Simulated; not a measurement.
Gas-phase electronic energies from the program, PBE0-D4/def2-TZVP geometries. CBS: MP2 limit from def2 TZ/QZ plus the TZ coupled-cluster correction, frozen cores. Scalar relativity is left out up to krypton. One conformer a species, not always the lowest. Close contacts that the SMILES don't draw, and that count in the energies: Cl···B 2.17 Å in `C[SiH2]BCCl`.

Reaction (redistribution): `C[SiH2][BH][ZnH]` + `C[SiH](F)CCl` → `C[SiH2]BCCl` + `C[SiH](F)[ZnH]`

| level | ΔE (eV) |
| --- | --- |
| MP2/def2-TZVPP | -0.35 |
| SCS-MP2/def2-TZVPP | -0.30 |

Q: What does CCSD(T)/CBS give? (An estimate is asked.)

A: Computed: -0.33 eV. The listed levels differ from it by -0.02, 0.03 eV.

Largest T1 diagnostic among the species: 0.014.

In def2-TZVPP, CCSD(T) changes the Hartree–Fock value by −0.17 eV (the triples alone add −0.05 eV) and MP2 changes it by −0.21 eV. From PBE to PBE0 (25 % exact exchange), in def2-TZVPP and without D4, ΔE moves by +0.05 eV.

CCSD(T)/CBS has its own doubt, a few kJ/mol, so smaller differences from it don't rank the levels.

Wall-clock times of runs on species here (9 to 13 atoms): PBE0-D4/def2-TZVPP single point (4 runs), 2.3 to 4 s each; CCSD(T)/def2-TZVPP single point (2 runs), 2.6 to 3.6 min each. They ran on 4 threads of Arm Neoverse V1 or Arm Neoverse V2. The hosts were shared, so the times are rough. The program was a development build.
